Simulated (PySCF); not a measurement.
Series: closo-carboranes with the two carbons farthest apart. Isolated molecules, 0 K electronic values unless said otherwise. Each species was relaxed from one start; no search for lower structures was made at this level.

The HOMO from two functionals at the same geometries (PBE0-D3(BJ)/def2-SVP), both in PySCF: PBE-D3(BJ)/def2-SVP and CAM-B3LYP-D3(BJ)/def2-SVP. 

```json
[
 {"species": "closo-1,5-C2B3H5", "CAM-B3LYP-D3(BJ)/def2-SVP (eV)": "-10.05"},
 {"species": "closo-1,10-C2B8H10", "CAM-B3LYP-D3(BJ)/def2-SVP (eV)": "-10.08"},
 {"species": "closo-1,12-C2B10H12", "CAM-B3LYP-D3(BJ)/def2-SVP (eV)": "-10.29"}
]
```

What does PBE-D3(BJ)/def2-SVP give for each?


- closo-1,5-C2B3H5: -7.49
- closo-1,10-C2B8H10: -7.73
- closo-1,12-C2B10H12: -7.85
Over these rows, drawn at random from the members with no instability flagged (it was tested for open shells, ions and some series alone), PBE minus CAM-B3LYP-D3(BJ): mean +2.45 eV, from +2.35 eV to +2.56 eV.
